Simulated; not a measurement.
Fe+, configuration [Ar] 3d6 4s0.5 5s0.5 (fractional occupations, a model configuration). All-electron calculation, non-relativistic Kohn-Sham, PBE, spin-unpolarised, spherical densities, point nucleus. Program: a radial shooting solver on a logarithmic mesh with Libxc functionals.

Radial electron density D(r) = 4 pi r^2 rho(r):

```
   r/bohr * D(r) (the largest magnitude, 33.4, reaches the edge; | marks zero)
 0.008419 |          *
  0.01132 |                 *
  0.01522 |                         *
  0.02046 |                                   *
  0.02751 |                                            *
  0.03699 |                                                  *
  0.04933 |                                                 *
  0.06632 |                                           *
  0.08917 |                                       *
   0.1199 |                                            *
   0.1612 |                                                      *
   0.2167 |                                                      *
   0.2914 |                                      *
   0.3886 |                      *
   0.5225 |                      *
   0.7024 |                          *
   0.9444 |                    *
     1.27 |         *
    1.707 |   *
    2.295 |*
    3.061 *
    4.116 *
    5.533 *
    7.439 *
       10 *
    13.45 *
```

D(r) has 4 maxima, at r = 0.0414, 0.188, 0.697, 6.19 bohr, and minima at 0.0899, 0.445, 4.53 bohr, inside which lie 2.11, 10.69, 24.53 electrons.

The calculation behind this needed 0.12 s of wall time on one thread (processor not recorded).
